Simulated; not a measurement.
`[SiH3][CH]([SiH3])[GaH2]` → `[SiH3][CH2][GaH2]` + `[SiH2]` at 400 K and 1 bar (silylene formation by 1,1-elimination).

Isolated molecules relaxed with PBE0-D4/def2-TZVP; ΔE leaves out vibrations. CBS: MP2 limit from def2 TZ/QZ plus the TZ coupled-cluster correction, frozen cores. This one scheme is used for every species. For Ga outer-core shells are correlated without core-valence functions, which leaves a few kJ/mol of doubt a bond. Scalar relativity is left out up to krypton.

```tsv
species	CCSD(T)/CBS energy (Eh)	H − E (kJ/mol)	S (J/(mol·K))
`[SiH3][CH]([SiH3])[GaH2]`	-2545.55189	251.2	442.6
`[SiH3][CH2][GaH2]`	-2255.26496	199.8	370.6
`[SiH2]`	-290.19011	44.2	218.1
```

H − E and S are ideal-gas, rigid-rotor, harmonic terms from PBE0-D4/def2-TZVP, for one conformer and one mirror image of each species. 1 Eh = 2625.50 kJ/mol, R = 8.31446 J/(mol·K).

Question: By hand: ΔE, ΔH, ΔS and ΔG.

Answer: ΔE = (-2255.26496) + (-290.19011) − (-2545.55189) = 0.09682 Eh = 254.2 kJ/mol. Δ(H − E) = 199.8 + 44.2 − 251.2 = -7.2, so ΔH = 247.0 kJ/mol. ΔS = 370.6 + 218.1 − 442.6 = 146.1 J/(mol·K). ΔG = 247.0 − 400 × (146.1)/1000 = 188.6 kJ/mol.

Question: By hand: the equilibrium constant, and the temperature at which ΔG would vanish if ΔH and ΔS stayed fixed.

Answer: log₁₀ K = −ΔG/(RT ln 10) = -24.6. ΔG = 0 at ΔH/ΔS = 1691 K.

The number of gas molecules changes by +1, which sets the sign of ΔS. A doubt of 5 kJ/mol in ΔE shifts log₁₀ K by 0.7 here. Other conformers and mirror images would add mixing entropy, several J/(mol·K) or more a flexible species. Modes under 60 cm⁻¹, often nearly free rotors, make the harmonic entropy too high. These are equilibria of isolated gas molecules and say nothing of rates. Largest T1 diagnostic: 0.014 (customary marks: 0.02 for closed shells, 0.045 for open ones).

Wall-clock times of runs on species here (3 to 13 atoms): PBE0-D4/def2-TZVP relaxation (3 runs), 1.3 s to 2.4 min each; PBE0-D4/def2-TZVP vibrational analysis (3 runs), 0.9 s to 3.9 min each. They ran on 2 to 4 threads of Arm Neoverse V1 or Arm Neoverse V2 (where recorded). Some hosts were shared, and the program was a development build.
